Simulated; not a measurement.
Saddle point of C3H11Ga, singlet (C₃H₉Ga ([CH3][Ga]([CH3])[CH3]) + H₂ → C₂H₇Ga ([CH3][GaH][CH3]) + CH₄; bonds formed: Ga1–H6, C2–H5; bonds broken: Ga1–C2, H5–H6), PBE0-D4/def2-TZVP structure:

```json
{"atom": "Ga1", "x (Å)": "0.0566", "y (Å)": "-0.3810", "z (Å)": "0.1928"}
{"atom": "C2", "x (Å)": "-0.1340", "y (Å)": "1.7916", "z (Å)": "-0.1862"}
{"atom": "C3", "x (Å)": "-1.7498", "y (Å)": "-1.1444", "z (Å)": "0.1617"}
{"atom": "C4", "x (Å)": "1.8064", "y (Å)": "-0.9436", "z (Å)": "-0.4915"}
{"atom": "H5", "x (Å)": "0.1394", "y (Å)": "1.0503", "z (Å)": "1.0859"}
{"atom": "H6", "x (Å)": "0.3149", "y (Å)": "0.3017", "z (Å)": "1.8177"}
{"atom": "H7", "x (Å)": "-0.9980", "y (Å)": "2.3289", "z (Å)": "0.2105"}
{"atom": "H8", "x (Å)": "-0.3263", "y (Å)": "1.6162", "z (Å)": "-1.2501"}
{"atom": "H9", "x (Å)": "0.7563", "y (Å)": "2.4205", "z (Å)": "-0.1207"}
{"atom": "H10", "x (Å)": "-2.1200", "y (Å)": "-1.2172", "z (Å)": "-0.8636"}
{"atom": "H11", "x (Å)": "-1.7592", "y (Å)": "-2.1464", "z (Å)": "0.5951"}
{"atom": "H12", "x (Å)": "-2.4374", "y (Å)": "-0.5172", "z (Å)": "0.7315"}
{"atom": "H13", "x (Å)": "1.8098", "y (Å)": "-0.9463", "z (Å)": "-1.5840"}
{"atom": "H14", "x (Å)": "2.5859", "y (Å)": "-0.2621", "z (Å)": "-0.1476"}
{"atom": "H15", "x (Å)": "2.0555", "y (Å)": "-1.9505", "z (Å)": "-0.1515"}
```

Energies are electronic, without zero-point energy. Barriers and step energies count from the start structure reached by relaxing down the imaginary mode; all methods use the PBE0-D4 structures, on which another method's saddle can fall below an end. Computed with an electronic-structure code (basis: def2-TZVPP, with def2-QZVPP for the basis limit); correlated methods freeze the cores. Filled d shells of the heavier atoms are correlated. The def2 sets are not built for correlating such inner shells, so the correlated values are less sure here. B3LYP uses VWN-RPA correlation. Extrapolation: Hartree–Fock as exp(−7.88 √X), correlation as X^−2.97.

```
      method  barrier (eV)  step energy (eV)
       SPW92         0.808            -0.411
      PBE-D4         1.145            -0.393
     BLYP-D4         1.332            -0.414
   r2SCAN-D4         1.205            -0.418
      B97M-V             ?            -0.578
     PBE0-D4             ?            -0.425
    B3LYP-D4             ?            -0.445
  r2SCAN0-D4         1.299            -0.436
    BHLYP-D4         1.537            -0.492
CAM-B3LYP-D4         1.422            -0.468
     wB97X-V         1.451            -0.436
     wB97M-V         1.436            -0.422
      B2PLYP         1.445            -0.427
    PBE-QIDH         1.368            -0.409
  RPA on PBE         1.440            -0.393
          HF         1.933            -0.603
         MP2         1.443            -0.335
        CCSD         1.516            -0.429
     CCSD(T)         1.442            -0.395
```

Problem. Fill in the withheld barriers. (To be estimated.)

Solution. Computed: B3LYP-D4 1.397; PBE0-D4 1.253; B97M-V 1.230 eV. Each is the energy of the saddle less that of the start structure, by the same method.

For comparison, the barrier by CCSD(T) at an estimated basis limit (MP2 extrapolated from triple and quadruple zeta, plus CCSD(T) − MP2 in triple zeta) is 1.430 eV.

The T1 diagnostic stays at or below 0.012. The end structure is not quite a true minimum (one mode of 49i cm⁻¹).

Labels in which every atom is bracketed show which atoms are joined, not bond orders.

For scale, one of the runs: CCSD(T)/def2-TZVPP, 295 basis functions, launched by `dft run in.yaml --threads 8 --pin off --events-out ev --progress --plain --max-ram 19148MiB`. Hardware: 8 CPU threads of an Intel Xeon, shared host. Wall time 4.5 min; peak host memory 9.4 GiB.
